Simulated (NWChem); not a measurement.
System: C2H3ClO2Si; SMILES Cl[SiH]1OC=CO1

```xyz
9

Cl    -0.4350     1.9899     0.0000
Si     0.6615     0.2442     0.0000
O      0.2243    -0.7804     1.2543
C     -0.4200    -1.8701     0.6681
C     -0.4200    -1.8701    -0.6681
O      0.2243    -0.7804    -1.2543
H      2.0822     0.6172     0.0000
H     -0.8502    -2.5912     1.3479
H     -0.8502    -2.5912    -1.3479
```
Atoms are numbered in this order, from 1.

Computed with NWChem. Geometry: optimised at B3LYP/6-31G* (spherical d). Vzz is the largest principal value of the second derivative of the potential at the nucleus (NWChem prints the opposite sign); η is the asymmetry. Non-relativistic.

For level PBE0/def2-SVP:

Vzz O6 (a.u.): 1.419

**Question.** How do the values read with level PBE0/cc-pVTZ instead?

**Answer.** 
* **Vzz O6 (a.u.)**: 1.455
